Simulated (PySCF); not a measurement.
Molecule: SMILES C=C1[C@@H](F)[C@H](Cl)[C@@H]1Cl, C5H5Cl2F.

Geometry (Å), atoms numbered from 1 in this order:
```xyz
13

C     1.6510    0.9998   -0.6521
C     0.5829    0.3664   -0.2167
C    -0.8989    0.5125   -0.4793
F    -1.2749    0.5415   -1.7943
C    -1.1138   -0.8394    0.2236
Cl   -2.3627   -0.8898    1.4684
C     0.3606   -0.8168    0.6877
Cl    0.5891   -0.4189    2.4065
H     1.5674    1.8270   -1.3359
H     2.6404    0.7105   -0.3412
H    -1.3735    1.3666    0.0135
H    -1.3120   -1.6409   -0.4885
H     0.9400   -1.7181    0.4905
```

Frames of a GFN2-xTB Langevin trajectory at 600 K; GIAO PBE0/pcSseg-1 shieldings in PySCF 2.14, gas phase, non-relativistic; equivalent atoms averaged within each frame.

Scale: ¹³C (σref 186.93) and ¹H (σref 31.72) against TMS; ¹⁹F (σref 170.95) vs CFCl3; ³⁵Cl (σref 949.78) vs HCl (reference shieldings calculated alike). The references are static minima.

Q: How do the shifts (ppm) fluctuate along the trajectory?

A: 
```
         time (fs)     C2     C1     C3    C5    C7      F4  Cl6  Cl8   H10    H9
optimised geometry  153.6  128.4  101.1  65.2  62.0  -193.2  152  185  6.10  6.15
               250  161.3  134.9   95.3  73.1  53.4  -194.8  169  143  6.87  6.63
               425  153.0  128.1  111.7  65.2  72.4  -168.9  141  192  6.94  5.82
               625  160.7  130.6  105.8  60.1  67.2  -188.6  185  285  7.43  6.96
               800  148.3  132.3  107.2  64.9  57.0  -164.9  185  123  7.76  6.28
              1000  154.0  143.5  104.6  65.2  56.6  -138.4  135  221  6.66  7.65
    mean of frames  155.5  133.9  104.9  65.7  61.3  -171.1  163  193  7.13  6.67
standard deviation    5.5    5.9    6.0   4.7   8.1    22.2   24   64  0.45  0.70
```

5 frames give an uncertainty of the mean of about the standard deviation over 2.2 at best, since frames this close in time may not be independent; classical motion lacks zero-point vibration, and the reference would need the same averaging.

Time and hardware: 6 timed runs behind this (PBE0/pcSseg-1 NMR shielding; inputs of 13 atoms) took 20 to 65 s of wall time each (median 20 s), on one thread of Arm Neoverse V1 (where recorded). Some hosts were shared with other jobs.
